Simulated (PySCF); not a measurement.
Two-component Hartree-Fock for Fm⁹⁰⁺ (fermium, charge +90)

Start: [Ne]. Calculated with PySCF 2.14 in an even-tempered Gaussian basis (16 s from 23 bohr⁻², ratio 2.6; 14 p from 30 bohr⁻², ratio 2.6; 6 d from 31 bohr⁻², ratio 2.8; 3 f from 620 bohr⁻², ratio 2.8): generalised Hartree-Fock with the X2C-1e Hamiltonian and a Gaussian nucleus; spin-orbit coupling (SO) screened by Boettger's factors.

```tsv
spinor shell	electrons	ε, screened SO (eV)	weight of nominal j (screened SO)	rms radius, screened SO (bohr)
1s1/2	2	-152853.0	1.000	0.0133
2s1/2	2	-37188.1	1.000	0.0535
2p1/2	2	-36398.5	1.000	0.0444
```

Question: Where does 2p3/2 lie, and what is the 2p spin-orbit splitting (screened SO)?

Answer: At -30388.0 eV, 6010.4 eV above 2p1/2.

```json
{"quantity": "E (hartree)", "screened SO": "-22144.49880"}
{"quantity": "M_J", "screened SO": "0"}
{"quantity": "⟨J²⟩", "screened SO": "0.000"}
{"quantity": "⟨L²⟩", "screened SO": "0.147"}
{"quantity": "⟨S²⟩", "screened SO": "0.147"}
```

Breit and QED terms are absent; they matter most for the inner s and p1/2 levels.

Densities and radii are taken from the X2C orbitals without a picture-change correction, which distorts them close to the nucleus.
